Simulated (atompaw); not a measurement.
# Pseudopotential generation for samarium (Sm): PAW (atompaw), PBE, scalar-relativistic.

| Quantity | Value |
| --- | --- |
| Element | samarium (Sm) |
| Generator | atompaw 4.2.0.5 |
| Type | PAW |
| Functional | PBE |
| Relativity | scalar-relativistic |
| Frozen core | [Kr] 4d10 4f5 |
| Valence charge | 11 |
| Reference configuration | 5s2 5p6 5d1 6s0 6p0 (charge +2) |
| Partial waves | 5s (bound): rc 1.80 bohr; 6s (bound, empty): rc 2.55 bohr; 5p (bound): rc 1.80 bohr; 6p (bound, empty): rc 2.60 bohr; 5d (bound): rc 3.00 bohr; 5d channel at -0.75 Ry: rc 3.00 bohr |
| Local potential | troulliermartins scheme with l = 3 at 1 Ry, radius 2.70 bohr |
| Core correction | smooth core density matched at 1.70 bohr |
| Augmentation charge | besselshape compensation charge, radius 2.35 bohr; PAW radius 3.00 bohr; waves and projectors: custom polynom vanderbiltortho |

All-electron outer shells of the reference configuration (PBE, scalar-relativistic, ld1.x):

| shell | level (eV) | outermost node (bohr) | outermost maximum (bohr) |
| --- | --- | --- | --- |
| 5s | -60.18 | 0.68 | 1.25 |
| 5p | -39.40 | 0.73 | 1.42 |
| 4f | -21.43 | – | 0.61 |
| 5d | -15.14 | 0.83 | 1.94 |
| 6s | -14.62 | 1.65 | 3.15 |
| 6p | -10.53 | 1.93 | 3.85 |

Question: Does the generator finish with these settings?

Answer: No. atompaw 4.2.0.5 stopped with "atompaw: The overlap operator has at least one negative eigenvalue!": the overlap operator built from these waves and projectors is not positive definite.

Run time: the atompaw run behind this lasted 7.7 s of wall time on one thread (processor not recorded).
